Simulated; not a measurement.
Co3+, configuration [Ne] 3s1.5 3p6 3d6.5 (fractional occupations, a model configuration).

Calculated with a radial shooting solver on a logarithmic mesh with Libxc functionals: non-relativistic Kohn-Sham, SOGGA, spin-polarised, spherical densities, point nucleus; open shells are filled with parallel spins first.

Energy parts (hartree):
part                       energy
total                 -1377.20880
kinetic                1376.23134
electron-nucleus      -3250.01940
Hartree                 553.04925
exchange-correlation    -56.46999

Orbitals (lengths in bohr, moments of r in powers of bohr):
| orbital | occ. | eigenvalue (hartree) | <1/r> |
|---|---|---|---|
| 1s up | 1 | -277.4410 | 26.50 |
| 1s down | 1 | -277.4293 | 26.50 |
| 2s up | 1 | -33.90908 | 5.699 |
| 2s down | 1 | -33.81975 | 5.708 |
| 2p up | 3 | -29.64202 | 5.658 |
| 2p down | 3 | -29.57265 | 5.666 |
| 3s up | 1 | -5.16022 | 1.821 |
| 3s down | 0.5 | -4.97254 | 1.810 |
| 3p up | 3 | -3.87709 | 1.703 |
| 3p down | 3 | -3.69364 | 1.689 |
| 3d up | 5 | -1.75222 | 1.406 |
| 3d down | 1.5 | -1.58137 | 1.374 |

The highest occupied level is 3d down at -43.031 eV. Virial ratio -V/T = 2.00071. Spin moment in Bohr magnetons: 4.

Run on one thread of a shared host, so times are rough (Arm Neoverse N1): 0.17 s of CPU time, 0.17 s wall, 14 iterations on 2476 mesh points.
